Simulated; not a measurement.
Gas-phase electronic energies from the program, PBE0-D4/def2-TZVP geometries. CCSD(T)/CBS adds triple-zeta CCSD(T) − MP2 to the extrapolated MP2 energy (def2 sets, frozen cores). Functionals use def2-TZVPP. B3LYP here is the variant with VWN-RPA as its local correlation; programs differ in this. One conformer a species, not always the lowest. Close contacts that the SMILES don't draw, and that count in the energies: O···B 1.68 Å in `BCO`.

`BCC(B)O` + `BNC` → `BCN(B)C` + `BCO`  (substitution at a C–C bond)

```csv
level,ΔE (kJ/mol),difference from CCSD(T)/CBS
PBE-D4,23.1,-9.2
r2SCAN-D4,28.6,-3.7
PBE0-D4,29.1,-3.2
B3LYP-D4,34.0,1.7
ωB97X-V,30.9,-1.4
ωB97M-V,29.5,-2.8
B2PLYP,32.8,0.5
PBE,24.3,-8.0
r2SCAN,29.0,-3.3
PBE0,30.0,-2.3
B3LYP,35.8,3.5
HF/def2-TZVPP,60.7,28.4
MP2/def2-TZVPP,26.4,-5.9
SCS-MP2/def2-TZVPP,29.2,-3.1
CCSD/def2-TZVPP,33.7,1.4
CCSD(T)/def2-TZVPP,28.5,-3.8
HF/def2-QZVPP,61.1,28.8
MP2/def2-QZVPP,28.7,-3.6
SCS-MP2/def2-QZVPP,31.7,-0.6
HF/CBS(def2),61.2,28.9
MP2/CBS(def2),30.2,-2.1
CCSD/CBS(def2),37.5,5.2
CCSD(T)/CBS,32.3,0
```

Largest T1 diagnostic among the species: 0.013.

In def2-TZVPP, CCSD(T) changes the Hartree–Fock value by −32.2 kJ/mol (the triples alone add −5.2 kJ/mol) and MP2 changes it by −34.3 kJ/mol. From PBE to PBE0 (25 % exact exchange), in def2-TZVPP and without D4, ΔE moves by +5.8 kJ/mol.

CCSD(T)/CBS has its own doubt, a few kJ/mol and more with outer-core shells, so smaller differences from it don't rank the levels.

Wall-clock times of runs on species here (8 to 14 atoms): PBE-D4/def2-TZVPP single point (4 runs), 0.9 to 2.7 s each; r2SCAN-D4/def2-TZVPP single point (4 runs), 1.5 to 3.8 s each; MP2/def2-QZVPP single point (4 runs), 4.6 to 24 s each; CCSD(T)/def2-TZVPP single point (4 runs), 10 s to 2.6 min each. They ran on 2 to 4 threads of Arm Neoverse V2. The hosts were shared, and the program was a development build.
